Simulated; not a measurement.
Cost and result up the ladder for mer-TiCl3(THF)3 (C12H24Cl3O3Ti) (43 atoms). Total charge 0; doublet. Geometry: r2SCAN-D4/def2-SVP.

```xyz
43

C     0.5569    2.4218   -0.1232
C    -0.2277    3.6034   -0.6776
C    -1.6667    3.2397   -0.3073
C    -1.6796    1.7480   -0.5867
C    -1.7946   -0.3603    2.5039
C    -3.2005   -0.8376    2.8190
C    -3.1498   -2.2896    2.3381
C    -2.3593   -2.1744    1.0455
C     2.0311   -1.0983   -2.4473
C     3.5096   -1.1468   -2.7877
C     4.1399   -1.2765   -1.4021
C     3.3078   -0.3029   -0.5910
Cl   -1.0973   -1.1275   -1.7938
Cl    1.3346    0.1335    2.0426
Cl    1.0420   -2.9212    0.4136
O    -0.3656    1.3027   -0.1782
O    -1.4564   -1.0498    1.2705
O     1.9638   -0.4073   -1.1585
Ti    0.2606   -0.7726    0.1120
H     1.4461    2.1556   -0.7146
H     0.8585    2.5478    0.9287
H     0.1085    4.5611   -0.2527
H    -0.1238    3.6616   -1.7742
H    -1.8517    3.4368    0.7628
H    -2.4230    3.7834   -0.8933
H    -2.4212    1.1696   -0.0158
H    -1.8124    1.5129   -1.6560
H    -1.6888    0.7193    2.3213
H    -1.0583   -0.6503    3.2709
H    -3.4444   -0.7355    3.8872
H    -3.9462   -0.2653    2.2399
H    -2.6068   -2.9129    3.0683
H    -4.1431   -2.7357    2.1790
H    -1.7374   -3.0474    0.8001
H    -2.9819   -1.9224    0.1718
H     1.3999   -0.5420   -3.1532
H     1.6034   -2.1034   -2.3037
H     3.7465   -1.9849   -3.4610
H     3.8354   -0.2117   -3.2764
H     3.9950   -2.2975   -1.0108
H     5.2132   -1.0351   -1.3739
H     3.2375   -0.5306    0.4807
H     3.6460    0.7423   -0.7172
```

The program on 2 threads of AMD EPYC 7R13 on a shared host and a share (18 GiB) of an NVIDIA H100 80GB HBM3. Times are rough, and most runs start from the orbitals of an earlier one. No level here is sound enough to serve as a yardstick. Binding counts from free atoms at the same level (C triplet, Cl doublet, O triplet, Ti triplet, H doublet; other spins of the atoms weren't run), without zero-point energy or a counterpoise term.

Correlated methods freeze 35 core orbitals; core or outer-core shells of Ti are correlated, in sets that lack core-valence functions. The rows differ in basis, and correlated rows in double-zeta sets carry the largest basis error. Single mean-field runs in def2-SVP, def2-TZVP are fitted with def2-universal-jkfit. No other spin state of charge 0 was run.

Correlated methods converge slowly with the basis, most of all in double-zeta sets.

| level | functions | wall time |
| --- | --- | --- |
| PBE-D4/def2-SVP | 415 | 7 s |
| PBE0-D4/def2-SVP | 415 | 7.5 s |
| MP2/def2-SVP | 415 | 10 s |
| PBE0-D4/def2-TZVP | 765 | 18 s |

(1) Estimate what each level gives for the binding energy per atom (eV).

Answers

(1) 
```tsv
level	binding energy per atom (eV)
PBE-D4/def2-SVP	4.38
PBE0-D4/def2-SVP	4.30
MP2/def2-SVP	4.11
PBE0-D4/def2-TZVP	4.24
```
